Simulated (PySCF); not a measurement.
# NMR parameters of W(NtBu)2Br2

W(NtBu)2Br2, C8H18Br2N2W, point group C1.

Geometry:
```
atom   x (Å)   y (Å)   z (Å)
  W1  -1.473  -0.273  -1.475
  N2  -1.785  -0.146   0.232
  C3  -1.638  -0.008   1.654
  C4  -0.577   1.050   1.965
  C5  -1.231  -1.370   2.225
  C6  -2.998   0.421   2.217
  H7  -0.848   2.014   1.511
  H8  -0.483   1.190   3.053
  H9   0.403   0.745   1.571
 H10  -1.147  -1.315   3.321
 H11  -1.979  -2.134   1.968
 H12  -0.261  -1.688   1.814
 H13  -3.309   1.382   1.782
 H14  -3.765  -0.329   1.979
 H15  -2.943   0.533   3.311
 N16   0.232  -0.131  -1.793
 C17   1.652   0.016  -1.634
 C18   2.140  -0.928  -0.533
 C19   1.950   1.475  -1.275
 C20   2.306  -0.346  -2.972
 H21   1.889  -1.970  -0.780
 H22   3.232  -0.850  -0.416
 H23   1.670  -0.680   0.430
 H24   3.035   1.631  -1.176
 H25   1.570   2.148  -2.057
 H26   1.468   1.747  -0.324
 H27   2.067  -1.384  -3.248
 H28   1.938   0.315  -3.770
 H29   3.400  -0.243  -2.906
Br30  -2.546   1.651  -2.535
Br31  -2.133  -2.531  -2.144
```

GIAO calculations in PySCF 2.14 on the PBE0-D3(BJ)/def2-SVP structure: isolated species, scalar relativity only through the core potential, equivalent atoms averaged; basis pcSseg-1 (def2-TZVP on W).

(1) Give the isotropic shieldings (ppm) with PBE0, wB97X-D.

(2) And the chemical shifts, against references computed in the same way?

(3) Which part of the shielding of Br30/Br31 depends on the functional?

Answers

(1) 
```
                                                               atoms                       environment    PBE0  wB97X-D
                                                           Br30/Br31               bromine bonded to W    2217     2293
                                                              N2/N16           nitrogen bonded to C, W  -183.8   -183.6
                                                              C3/C17           carbon bonded to 3 C, N   117.5    119.1
                                                C4/C5/C6/C18/C19/C20           carbon bonded to C, 3 H   151.2    150.9
H7/H8/H9/H10/H11/H12/H13/H14/H15/H21/H22/H23/H24/H25/H26/H27/H28/H29  hydrogen on a carbon bonded to C   29.78    29.90
                                                  HOMO–LUMO gap (eV)                                 –    5.01     8.45
```

(2) 
| atoms | nucleus, reference | PBE0 | wB97X-D |
| --- | --- | --- | --- |
| Br30/Br31 | ⁷⁹Br, HBr | 368 | 283 |
| N2/N16 | ¹⁵N, NH3 | 449.4 | 447.6 |
| C3/C17 | ¹³C, TMS | 66.9 | 65.5 |
| C4/C5/C6/C18/C19/C20 | ¹³C, TMS | 33.2 | 33.6 |
| H7/H8/H9/H10/H11/H12/H13/H14/H15/H21/H22/H23/H24/H25/H26/H27/H28/H29 | ¹H, TMS | 1.49 | 1.48 |

(3) Diamagnetic: PBE0 3128, wB97X-D 3128 ppm; paramagnetic: PBE0 -911, wB97X-D -836 ppm. The diamagnetic part, set mainly by inner electrons, hardly moves; the paramagnetic part goes with low-lying magnetically allowed excitations and carries the spread.

W is described by an effective core potential, so it has no shielding of its own here; spin–orbit effects on the atoms bonded to it, which can be large, are absent, and the values of these neighbours are rough. Relativistic effects, spin–orbit coupling among them, are left out; they matter for Br and for the light atoms bonded to it. Experimental scales use liquid or dissolved standards, which lie at an offset from isolated NH3 (liquid NH3: subtract about 20 ppm). Unscaled 15N shifts of sp2 nitrogen often come out too high even then, by a few to some tens of ppm.

Wall time of the runs with 31 atoms in the input: PBE0/pcSseg-1 W:def2-TZVP NMR shielding, 2.2 min; wB97X-D/pcSseg-1 W:def2-TZVP NMR shielding, 2.3 min. They ran on 2 threads of Intel Xeon 6975P-C. The times give a sense of scale, and aren't a controlled comparison. The hosts were shared with other jobs.
